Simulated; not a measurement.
Relaxations of different proposals for one formula. ZrI4. Multiplicity 1 throughout.

The numbers are results of PBE-D3(BJ)/def2-TZVP with def2 ECPs, restricted, not measurements.

|  | start | first stationary point | final structure | point group | ΔE (kcal/mol) |
|---|---|---|---|---|---|
| A | tetrahedral | minimum | same bonds, tetrahedral | Td | 0.0 |
| B | square planar | first-order saddle (D4h; square planar; against the end: I–Zr 2.76 against 2.69 Å; sorted bond angles differing by up to 71°) | same bonds, tetrahedral | Td | 0.0 |
| C | trigonal monopyramidal | minimum | same bonds, tetrahedral | Td | 0.0 |
| D | seesaw | minimum | same bonds, tetrahedral | Td | 0.0 |
| E | square pyramidal with the centre at the apex | minimum | same bonds, tetrahedral | Td | 0.0 |

A symmetric start tends to keep its symmetry and may stop on a saddle point; such points were followed down their imaginary modes. ΔE is the electronic energy of the final structure above the lowest one found. Bonds are judged by distance (1.2 times the sum of covalent radii, 1.32 for bridging hydrogen, 1.5 where pieces are held stiffly; atoms across a flat four-ring of two O, N, S or halogen bridges, and doubly bridged s-block atoms, are not joined). These are local relaxations, not a global search.
